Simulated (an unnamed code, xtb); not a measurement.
## C3H3BN2 (SMILES CB(C#N)C#N): methods side by side

C3H3BN2 has 9 atoms, charge 0, and is taken as a singlet. SMILES: `CB(C#N)C#N`. The shape is that of a PBE0-D4/def2-TZVP optimisation.

Quantity: the dipole moment, in D. The values are calculated.

| level | kind | program | value (D) | CPU time |
| --- | --- | --- | --- | --- |
| GFN2-xTB | semi-empirical | xtb | 3.83 | – |
| GFN0-xTB | semi-empirical | xtb | 5.00 | – |
| GFN1-xTB | semi-empirical | xtb | 3.68 | – |
| HF/STO-3G | Hartree–Fock | unnamed code | 2.89 | 0.91 s |
| HF/3-21G | Hartree–Fock | unnamed code | 3.47 | 1.7 s |
| HF/def2-SVP | Hartree–Fock | unnamed code | 3.69 | 5.5 s |
| PBE/6-311G** | GGA | unnamed code | 3.49 | 13 s |
| B3LYP/6-31G* (spherical functions) | global hybrid | unnamed code | 3.49 | 11 s |
| B3LYP/6-31G* (Cartesian functions) | global hybrid | unnamed code | 3.50 | 12 s |
| PBE0/def2-SVP | global hybrid | unnamed code | 3.57 | 12 s |

The values span 2.89 to 5.00 D. Sets without polarisation functions give poor dipoles. Without the sets that lack polarisation functions the rows with a basis span only 3.49 to 3.69 D. Times are those of the runs behind each value, whatever else they computed, on shared processors of several kinds: orders of magnitude only.

Hardware used for the timed runs behind this: one thread of Arm Neoverse V1. The hosts were shared with other jobs. The unnamed code was a development build.
